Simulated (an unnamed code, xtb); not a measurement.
Final energies of Ge2H6O2 (drawn as [OH][GeH2][GeH2][OH]), multiplicity 1 in kcal/mol relative to the start "torsions set: O1-Ge2-Ge3-O4 = 0 deg, H5-O1-Ge2-Ge3 = 120 deg, Ge2-Ge3-O4-H10 = 0 deg", each level at its own relaxed geometry (xtb for GFN2-xTB, else the unnamed code in def2-TZVP; the unnamed code runs restricted). A star marks a level that ends at another structure (bonds, symmetry or shape) than PBE0. An optimiser finds the nearest stationary point, so a lower structure may exist.

The structure taken as zero, at PBE0/def2-TZVP:

```xyz
10

O      1.0245     1.2669     0.6978
Ge     0.1420    -0.2312     1.1682
Ge    -0.7476    -0.7108    -1.0481
O     -0.0855     0.6224    -2.0272
H      1.4982     1.6907     1.4161
H     -0.8869     0.1152     2.2654
H      1.1505    -1.2491     1.7420
H     -2.2851    -0.6599    -1.1160
H     -0.2528    -2.0463    -1.6332
H      0.4427     1.2020    -1.4652
```
Charge 0, spin multiplicity 1.

Some of these ends are very flat (a mode under 20 cm⁻¹), so their symmetry is not resolved and earns no star.

```json
[
 {"start": "torsions set: O1-Ge2-Ge3-O4 = 0 deg, H5-O1-Ge2-Ge3 = 120 deg, Ge2-Ge3-O4-H10 = 0 deg", "ends at PBE0 as": "same bonds (Cs)", "GFN2-xTB": "0.0", "PBE": "0.0", "PBE0": "0.0"},
 {"start": "torsions set: O1-Ge2-Ge3-O4 = 180 deg, H5-O1-Ge2-Ge3 = 180 deg, Ge2-Ge3-O4-H10 = -120 deg", "ends at PBE0 as": "same bonds (C1); against the zero: sorted bond angles differing by up to 8°; O–Ge–Ge–O torsions 170° against 1°", "GFN2-xTB": "0.2*", "PBE": "1.3", "PBE0": "1.3"}
]
```

* torsions set: O1-Ge2-Ge3-O4 = 180 deg, H5-O1-Ge2-Ge3 = 180 deg, Ge2-Ge3-O4-H10 = -120 deg, GFN2-xTB: same bonds (C2); against PBE0: Ge–Ge 2.37 against 2.43 Å; Ge–Ge–O–H torsions 180° against 73/175°.
